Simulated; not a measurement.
Consider the substitution at a C–C bond: `[SiH3]SCC=S` + NH₃ → `NCS[SiH3]` + `C=S`.

Program: an electronic-structure code. Geometries: PBE0-D4/def2-TZVP. ΔE: electronic, gas phase. CBS: MP2 limit from def2 TZ/QZ plus the TZ coupled-cluster correction, frozen cores. This one scheme is used for every species. Functionals use def2-TZVPP. One conformer a species, not always the lowest.

| level | ΔE (kJ/mol) |
| --- | --- |
| LDA (SPW92) | 75.6 |
| PBE0 | 65.0 |

Question: What does CCSD(T)/CBS give? (Estimate.)

Answer: The calculation gave: +69.8 kJ/mol. The listed levels differ from it by 5.8, -4.8 kJ/mol.

Largest T1 diagnostic among the species: 0.016.

At CCSD(T), def2-SVP lies −8.2 kJ/mol from the extrapolated value and def2-TZVPP −3.2 kJ/mol. In def2-TZVPP, CCSD(T) changes the Hartree–Fock value by +17.0 kJ/mol (the triples alone add +4.1 kJ/mol) and MP2 changes it by +27.1 kJ/mol. The D4 term adds +11.1 kJ/mol with B3LYP and +6.2 kJ/mol with PBE0; it sums over pairs of atoms, weighted by their polarisabilities, and B3LYP, whose exchange is more repulsive, gets the larger term.

B3LYP here is the variant with VWN-RPA as its local correlation; programs differ in this.

CCSD(T)/CBS has its own doubt, a few kJ/mol and more with outer-core shells, so smaller differences from it don't rank the levels.

Wall times of runs on species here (4 to 11 atoms): PBE0-D4/def2-TZVPP single point (4 runs), 0.46 to 4.2 s each; PBE0-D4/def2-TZVP vibrational analysis (4 runs), 7.5 s to 4 min each. They ran on 2 to 4 threads of various AMD EPYC, Arm Neoverse and Intel Xeon processors (where recorded). Some hosts were shared with other jobs. The program was a development build.
